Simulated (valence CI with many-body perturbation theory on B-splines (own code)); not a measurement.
# Energy levels of Es26+

Computed by configuration interaction combined with many-body perturbation theory (CI+MBPT): five valence electrons over a frozen Dirac-Fock core [Xe] 4f14, a basis of 7 s, 7 p, 8 d, 6 f, 4 g, 1 h functions for each j, with the one-electron correlation potential Σ1, the two-electron term Σ2, the three-electron term Σ3, Breit, model QED; selected CI, second order for the rest (own B-spline code, finite nucleus).

The last digits are not significant, and no measured levels were compared; by estimate large intervals hold to a few tenths of a per cent, small ones and those within an open d or f shell to about a per cent. Only levels of the ground parity were solved; by the run's estimate the other parity begins above the list, which can be wrong where configurations are misplaced.

Levels 1 to 37 of 37, with energies above the lowest level, (5d3/2^4 5d5/2) J=5/2. "Leading %" is the weight of the configuration and term that name the level; weights of strongly mixed levels are sums over their largest components and can fall short. In the jj column 3d3/2^4 stands for four electrons in 3d with j = 3/2. Lifetimes count E1, E2, E3, M1 and M2 decay at the calculated energies, and are blank where another channel may lead or the interval is too uncertain; long ones can be off by a factor of two.

| No. | Configuration | Term | J | E (cm⁻¹) | Leading % | Leading jj | Lifetime |
| --- | --- | --- | --- | --- | --- | --- | --- |
| 1 | 5d5 | 4P | 5/2 | 0 | 25 | 5d3/2^4 5d5/2 (96 %) |  |
| 2 | 5d5 | 6S | 5/2 | 110890 | 36 | 5d3/2^3 5d5/2^2 (94 %) | 21.8 μs |
| 3 | 5d5 | 4G | 7/2 | 135090 | 32 | 5d3/2^3 5d5/2^2 (99 %) | 43.2 μs |
| 4 | 5d5 | 4D | 3/2 | 137980 | 40 | 5d3/2^3 5d5/2^2 (98 %) | 19.5 μs |
| 5 | 5d5 | 2H | 11/2 | 141080 | 44 | 5d3/2^3 5d5/2^2 (99 %) |  |
| 6 | 5d5 | 2G | 9/2 | 149310 | 32 | 5d3/2^3 5d5/2^2 (97 %) | 13.6 ms |
| 7 | 5d5 | 2D | 5/2 | 155480 | 33 | 5d3/2^3 5d5/2^2 (95 %) | 578 μs |
| 8 | 5d5 | 4P | 1/2 | 161660 | 40 | 5d3/2^3 5d5/2^2 (93 %) | 2.46 ms |
| 9 | 5d5 | 2F | 7/2 | 164560 | 40 | 5d3/2^3 5d5/2^2 (98 %) | 945 μs |
| 10 | 5d5 | 2D | 3/2 | 197480 | 61 | 5d3/2^3 5d5/2^2 (92 %) | 173 μs |
| 11 | 5d5 | 6S | 5/2 | 244650 | 34 | 5d3/2^2 5d5/2^3 (93 %) | 9.99 μs |
| 12 | 5d5 | 4D | 7/2 | 261990 | 52 | 5d3/2^2 5d5/2^3 (99 %) | 18.0 μs |
| 13 | 5d5 | 2I | 11/2 | 266050 | 49 | 5d3/2^2 5d5/2^3 (99 %) | 26.7 μs |
| 14 | 5d5 | 4G | 9/2 | 268640 | 62 | 5d3/2^2 5d5/2^3 (97 %) | 26.9 μs |
| 15 | 5d5 | 4D | 1/2 | 274470 | 77 | 5d3/2^2 5d5/2^3 (98 %) | 14.5 μs |
| 16 | 5d5 | 2I | 13/2 | 278860 | 100 | 5d3/2^2 5d5/2^3 (100 %) | 129 μs |
| 17 | 5d5 | 4P | 3/2 | 279830 | 53 | 5d3/2^2 5d5/2^3 (98 %) | 10.1 μs |
| 18 | 5d5 | 2F | 5/2 | 281370 | 42 | 5d3/2^2 5d5/2^3 (97 %) | 18.4 μs |
| 19 | 5d5 | 2H | 9/2 | 294780 | 52 | 5d3/2^2 5d5/2^3 (99 %) | 15.1 μs |
| 20 | 5d5 | 2G | 7/2 | 297990 | 61 | 5d3/2^2 5d5/2^3 (99 %) | 50.9 μs |
| 21 | 5d5 | 4F | 5/2 | 300260 | 64 | 5d3/2^2 5d5/2^3 (98 %) | 14.7 μs |
| 22 | 5d5 | 2D | 3/2 | 301710 | 84 | 5d3/2^2 5d5/2^3 (92 %) | 36.2 μs |
| 23 | 5d5 | 4P | 1/2 | 312890 | 45 | 5d3/2^2 5d5/2^3 (88 %) | 19.3 μs |
| 24 | 5d5 | 2G | 7/2 | 315270 | 47 | 5d3/2^2 5d5/2^3 (97 %) | 27.6 μs |
| 25 | 5d5 | 2G | 9/2 | 331680 | 79 | 5d3/2^2 5d5/2^3 (98 %) | 49.5 μs |
| 26 | 5d5 | 2P | 3/2 | 357970 | 74 | 5d3/2^2 5d5/2^3 (97 %) | 45.5 μs |
| 27 | 5d5 | 2D | 5/2 | 366400 | 78 | 5d3/2^2 5d5/2^3 (93 %) | 25.2 μs |
| 28 | 5d5 | 4P | 5/2 | 399850 | 34 | 5d3/2 5d5/2^4 (95 %) | 6.29 μs |
| 29 | 5d5 | 2F | 7/2 | 418000 | 29 | 5d3/2 5d5/2^4 (99 %) | 9.17 μs |
| 30 | 5d5 | 4D | 3/2 | 422840 | 30 | 5d3/2 5d5/2^4 (98 %) | 7.38 μs |
| 31 | 5d5 | 2H | 11/2 | 424340 | 55 | 5d3/2 5d5/2^4 (99 %) | 11.5 μs |
| 32 | 5d5 | 2G | 9/2 | 435660 | 52 | 5d3/2 5d5/2^4 (97 %) | 12.9 μs |
| 33 | 5d5 | 2D | 5/2 | 444140 | 60 | 5d3/2 5d5/2^4 (94 %) | 11.5 μs |
| 34 | 5d5 | 2G | 7/2 | 450010 | 52 | 5d3/2 5d5/2^4 (97 %) | 12.8 μs |
| 35 | 5d5 | 2P | 1/2 | 462400 | 48 | 5d3/2 5d5/2^4 (93 %) | 12.5 μs |
| 36 | 5d5 | 2D | 3/2 | 495410 | 74 | 5d3/2 5d5/2^4 (96 %) | 9.41 μs |
| 37 | 5d5 | 2D | 5/2 | 571590 | 39 | 5d5/2^5 (96 %) | 5.26 μs |

The ionisation energy to 5d4 3P_0 of the next ion comes out as 739.05 eV (NIST: 738 ± 4 eV (theoretical)). All 37 levels together are meant to be complete up to 594490 cm⁻¹.

Cost: the calculation behind this took 5.9 min of wall time on one thread of Arm Neoverse V1. The host was shared with other jobs.
